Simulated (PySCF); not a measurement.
Highest harmonic wavenumber (cm⁻¹) of eight boron compounds: PBE-D3(BJ) beside PBE0-D3(BJ), computed with PySCF for isolated molecules in the bases named; differences from unrounded values. The eight are the first of their class met in an unordered collection, after screening for sound electronic states; none was chosen by its value. Each level has its own optimised geometry.

| molecule | basis | PBE0-D3(BJ) | PBE-D3(BJ) | difference |
|---|---|---|---|---|
| BH3O3, SMILES OB(O)O | def2-SVP | 3967 | 3798 | -169 |
| C2H6BNO2, SMILES C=COB(N)O | def2-SVP | 3958 | 3788 | -170 |
| C2H7BFNO, SMILES CCNB(O)F | def2-SVP | 3935 | 3771 | -164 |
| C₂H₄BF₂N, SMILES C(F)(=C)B(N)F | def2-SVP | 3761 | 3640 | -121 |
| C2H6BF2N, SMILES CCNB(F)F | def2-SVP | 3656 | 3534 | -122 |
| C4H4BNO, SMILES N#CC1=CCB1O | def2-SVP | 3903 | 3729 | -175 |
| 1-hydroxyboretane (C3H7BO), SMILES OB1CCC1 | def2-SVP | 3891 | 3711 | -180 |
| C₄H₆BF, SMILES C#CB(C)CF | def2-SVP | 3477 | 3393 | -84 |

PBE-D3(BJ) lies below PBE0-D3(BJ) in 8 and above it in 0 of the eight; the mean signed difference is -148 and the largest -180 cm⁻¹.
